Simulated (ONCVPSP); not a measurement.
# Pseudopotential generation for Gd: ONCV, PBE, scalar-relativistic.

* Element: gadolinium
* Generator: ONCVPSP 4.0.1
* Type: optimised norm-conserving Vanderbilt (ONCV)
* Functional: PBE
* Relativity: scalar-relativistic
* Frozen core: [Xe]
* Valence charge: 10
* Reference configuration: 4f6.5 5d1.5 6s2
* Partial waves: 6s: rc 3.10 bohr, ncon 4, nbas 8, qcut 2.6 1/bohr, 3 projectors, debl 1.5 Ha; p scattering state at 0.37 Ha: rc 3.25 bohr, ncon 4, nbas 7, qcut 2.6 1/bohr, 2 projectors, debl 2.8 Ha; 5d: rc 2.50 bohr, ncon 3, nbas 7, qcut 3.8 1/bohr, 1 projector; 4f: rc 1.00 bohr, ncon 3, nbas 8, qcut 18.4 1/bohr, local
* Local potential: the f channel
* Core correction: none

All-electron outer shells of the reference configuration (PBE, scalar-relativistic, ld1.x):

```
shell  level (eV)  outermost node (bohr)  outermost maximum (bohr)
   5p      -28.68                   0.70                      1.34
   4f      -11.89                      –                      0.56
   6s       -4.28                   1.59                      3.33
   5d       -3.06                   0.79                      1.90
```

Question: Is a potential produced?

Answer: No. ONCVPSP 4.0.1 stopped with "ERROR pspot: first pseudo wave function has node, program will stop": the optimised pseudo-wave of the first projector has a node, so the radial equation cannot be inverted for a potential. It happened in the s channel.

The ONCVPSP run behind this lasted 0.66 s of wall time on one thread (processor not recorded).
